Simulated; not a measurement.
The first iterations of a band of GeH4 + H2O (8 atoms, charge 0, multiplicity 1).

Theory: RKS PBE0-D4/def2-SVP.

```
movable images  : 9
climbing image  : yes
spring          : 5.0 eV/Å²
optimiser       : quadratic models (default)
start path      : through a guess of the saddle point
force threshold : 0.03 eV/Å
iteration limit : 60
end points      : relaxed
```

Image 0:

```xyz
8
Properties=species:S:1:pos:R:3
Ge 0.381 0.033 -0.141
H 0.366 -0.109 1.391
H 1.852 -0.017 -0.605
H -0.240 1.367 -0.566
H -0.365 -1.149 -0.779
O -2.606 0.039 0.951
H -2.632 -0.913 0.804
H -2.223 0.118 1.831
```

Image 10:

```xyz
8
Properties=species:S:1:pos:R:3
Ge -0.189 -0.074 -0.815
H -1.256 0.532 3.441
H 1.137 -0.648 -0.272
H -0.100 1.442 -1.020
H -0.567 -0.793 -2.127
O -1.496 -0.282 0.387
H -1.665 -1.206 0.600
H -1.331 0.399 2.693
```

| iteration | highest image above the first end (eV) | largest band force component (eV/Å) |
| --- | --- | --- |
| 1 | 3.973 | 5.729 |
| 2 | 2.799 | 2.619 |
| 3 | 2.199 | 5.231 |
| 4 | 1.964 | 0.815 |
| 5 | 2.209 | 1.223 |
| 6 | 2.074 | 0.691 |
| 7 | 2.039 | 1.560 |
| 8 | 1.917 | 0.845 |
| 9 | 2.044 | 0.550 |

Problem. Does the band converge within its limit, and where does its top end?

Solution. It converged. It ended after 29 iterations with the highest image 1.943 eV above the first end. A vibrational analysis at the climbing image gives one clearly imaginary mode, 1334i cm⁻¹: a first-order saddle point. The orbitals stay closed-shell, which can raise the energy where a bond breaks towards radicals; this wasn't checked here.

Time of the run: 5.3 min on 1 thread of Intel(R) Xeon(R) 6975P-C (Granite Rapids), with other jobs on the host, peak memory 0.18 GiB.
